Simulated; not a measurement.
Results of a calculation; reference values are marked as such.
Species: Hs2+. Configuration: [Rn] 5f13.5 6d5.5 7s1 (fractional occupations, a model configuration). Level of theory: scalar-relativistic Kohn-Sham, LDA (Slater exchange, Perdew-Wang correlation), spin-unpolarised, spherical densities, finite nucleus; Fermi nuclear charge, rms radius 5.97 fm (estimated from 0.836 A^(1/3) + 0.57 fm) (a radial shooting solver on a logarithmic mesh with Libxc functionals).

X-ray form factor f0, the Fourier transform of the density (f0(0) = 106):

sin(theta)/lambda (1/angstrom),f0 (electrons)
0.05,104.882
0.1,101.808
0.15,97.443
0.2,92.487
0.25,87.442
0.3,82.576
0.4,73.747
0.5,66.202
0.6,59.829
0.8,49.902
1,42.698
1.25,36.140
1.5,31.135
2,23.306

Timing: the run behind this took 0.17 s on one thread (processor not recorded).
